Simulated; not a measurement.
Consider the substitution at a C–C bond: `C=CCS(C)(=O)=O` + `[OH][AlH][OH]` → `C=C[O][AlH][OH]` + `CS(C)(=O)=O`.

Gas-phase electronic energies from the program, PBE0-D4/def2-TZVP geometries. CBS: MP2 limit from def2 TZ/QZ plus the TZ coupled-cluster correction, frozen cores. This one scheme is used for every species. DFT in def2-TZVPP. B3LYP here is the variant with VWN-RPA as its local correlation; programs differ in this. One conformer a species, not always the lowest.

| level | ΔE (kJ/mol) | difference from CCSD(T)/CBS |
| --- | --- | --- |
| r2SCAN-D4 | 27.1 | -11.5 |
| PBE0-D4 | 30.1 | -8.5 |
| ωB97X-V | 28.9 | -9.7 |
| ωB97M-V | 31.6 | -7.0 |
| B2PLYP | 28.9 | -9.7 |
| PBE | 24.6 | -14.0 |
| r2SCAN | 25.5 | -13.1 |
| PBE0 | 26.1 | -12.5 |
| B3LYP | 21.5 | -17.1 |
| HF/def2-TZVPP | 18.1 | -20.5 |
| SCS-MP2/def2-TZVPP | 37.8 | -0.8 |
| CCSD/def2-TZVPP | 34.8 | -3.8 |
| CCSD(T)/def2-TZVPP | 36.6 | -2.0 |
| HF/def2-QZVPP | 17.2 | -21.4 |
| HF/CBS(def2) | 17.1 | -21.5 |
| CCSD/CBS(def2) | 36.7 | -1.9 |
| CCSD(T)/CBS | 38.6 | 0 |

Largest T1 diagnostic among the species: 0.015.

In def2-TZVPP, CCSD(T) changes the Hartree–Fock value by +18.6 kJ/mol (the triples alone add +1.9 kJ/mol) and MP2 changes it by +24.9 kJ/mol. The D4 term adds +6.5 kJ/mol with B3LYP and +4.0 kJ/mol with PBE0; it sums over pairs of atoms, weighted by their polarisabilities, and B3LYP, whose exchange is more repulsive, gets the larger term.

CCSD(T)/CBS has its own doubt, a few kJ/mol and more with outer-core shells, so smaller differences from it don't rank the levels.

Wall-clock times of runs on species here (6 to 15 atoms): PBE0-D4/def2-TZVPP single point (4 runs), 0.45 to 9.5 s each on 2 to 4 threads, plus one NVIDIA H100 GPU for one of the runs; PBE0-D4/def2-TZVP vibrational analysis (3 runs), 11 s to 2.8 min each on 2 to 4 threads, plus one NVIDIA H100 GPU for one of the runs. They ran on various AMD EPYC, Arm Neoverse and Intel Xeon processors. The hosts and some GPUs were shared, so the times are rough. The program was a development build.
